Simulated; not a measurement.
Values are calculated unless marked as measured or tabulated.
All-electron atom: O in [He] 2s2 2p2 3s2 (not the ground configuration).

Code: a radial shooting solver on a logarithmic mesh with Libxc functionals. Model: non-relativistic Kohn-Sham, LDA (Slater exchange, Perdew-Wang correlation), spin-unpolarised, spherical densities, point nucleus.

Energy parts (eV):
| part | energy |
|---|---|
| total | -1994.604 |
| kinetic | 1985.965 |
| electron-nucleus | -4623.379 |
| Hartree | 835.576 |
| exchange-correlation | -192.766 |

Orbitals (lengths in bohr, moments of r in powers of bohr):
1s: occ. 2; eigenvalue (eV) -536.7899; <r^2> 0.05440; <r^4> 0.007737; <1/r> 7.584
2s: occ. 2; eigenvalue (eV) -42.0625; <r^2> 1.304; <r^4> 3.150; <1/r> 1.395
2p: occ. 2; eigenvalue (eV) -27.4786; <r^2> 1.314; <r^4> 3.848; <1/r> 1.294
3s: occ. 2; eigenvalue (eV) -3.8705; <r^2> 17.67; <r^4> 518.5; <1/r> 0.3455

The highest occupied level is 3s at -3.871 eV. Summed over all electrons, <r^2> = 40.68 bohr^2, which gives a Langevin (diamagnetic) susceptibility term of -32.2 x 10^-6 cm^3/mol. The electron density at the nucleus is 313.5 e/bohr^3.

Timing: the calculation behind this took 0.03 s of wall time on one thread (processor not recorded).
